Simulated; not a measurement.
Reaction (formal loss of a carbene): `CO[SiH](C)[GeH3]` → `CO[SiH2][GeH3]` + `[CH2]` (triplet)

Isolated molecules relaxed with PBE0-D4/def2-TZVP; ΔE leaves out vibrations. CCSD(T)/CBS is the MP2 limit (def2-TZVPP, def2-QZVPP) plus CCSD(T) − MP2 in def2-TZVPP, frozen cores. This one scheme is used for every species. Functionals use def2-TZVPP. B3LYP here is the variant with VWN-RPA as its local correlation; programs differ in this. Triplets are unrestricted, without spin–orbit coupling. For Ge outer-core shells are correlated without core-valence functions, which leaves a few kJ/mol of doubt a bond. Scalar relativity is left out up to krypton. Each species was taken in one conformer, which may not be the lowest.

`CO[SiH](C)[GeH3]`:

Cartesian coordinates in Å:
```
C -0.636 2.269 0.112
O -0.078 1.179 0.804
Si -0.335 -0.390 0.367
C 0.490 -1.451 1.651
Ge 0.533 -0.830 -1.817
H -0.378 3.184 0.648
H -1.729 2.195 0.057
H -0.243 2.344 -0.909
H -1.807 -0.654 0.327
H 0.331 -2.510 1.432
H 1.565 -1.263 1.676
H 0.079 -1.239 2.641
H -0.072 0.099 -2.887
H 0.218 -2.278 -2.241
H 2.063 -0.654 -1.865
```

`CO[SiH2][GeH3]`:

Cartesian coordinates in Å:
```
C -0.318 1.869 0.632
O 0.761 1.303 -0.074
Si 1.150 -0.293 0.023
Ge -0.597 -1.708 -0.784
H -0.327 2.943 0.436
H -1.277 1.450 0.307
H -0.219 1.713 1.713
H 2.374 -0.465 -0.797
H 1.441 -0.674 1.437
H -1.886 -1.552 0.045
H -0.160 -3.181 -0.689
H -0.941 -1.404 -2.252
```

`[CH2]` (triplet):

Cartesian coordinates in Å:
```
C 0.056 -0.247 0.110
H 0.934 0.238 -0.287
H -0.990 0.009 0.177
```

CCSD(T)/CBS gives +5.04 eV.

Problem. Another level gave +4.79 eV. Which?
A. PBE0-D4/def2-TZVPP
B. LDA (SPW92)/def2-TZVPP
C. CCSD/def2-TZVPP
D. B3LYP-D4/def2-TZVPP

Solution. C. CCSD/def2-TZVPP 4.79, PBE0-D4 5.01, LDA (SPW92) 5.78, B3LYP-D4 4.95 eV.

Largest T1 diagnostic among the species: 0.012.

Leaving LDA and LC-ωPBE aside and taking each functional with its dispersion term where it has one, the values, not all of them listed here, spread over 0.34 eV, from r2SCAN0-D4 to ωB97X-V. LDA lies +0.76 eV from PBE without D4. At CCSD(T), def2-SVP lies −0.30 eV from the extrapolated value and def2-TZVPP −0.13 eV. In def2-TZVPP, CCSD(T) changes the Hartree–Fock value by +1.47 eV (the triples alone add +0.12 eV) and MP2 changes it by +1.63 eV.

CCSD(T)/CBS has its own doubt, a few kJ/mol and more with outer-core shells, so smaller differences from it don't rank the levels.

Wall-clock times of runs on species here (3 to 15 atoms): LC-wPBE/def2-TZVPP single point (3 runs), 0.55 to 3 s each on 2 to 8 threads; B3LYP-D4/def2-TZVPP single point (3 runs), 0.66 to 6 s each on 2 to 8 threads; CCSD(T)/def2-QZVPP single point, 5.5 s on 2 threads; CCSD(T)/def2-SVP single point (3 runs), 0.46 to 11 s each on 2 to 8 threads; PBE0-D4/def2-TZVP relaxation (3 runs), 2.4 to 44 s each on 2 to 8 threads; CCSD(T)/def2-TZVPP single point (3 runs), 1 s to 6.4 min each on 2 to 8 threads. They ran on various AMD EPYC and Arm Neoverse processors. The hosts were shared, so the times are rough. The program was a development build.
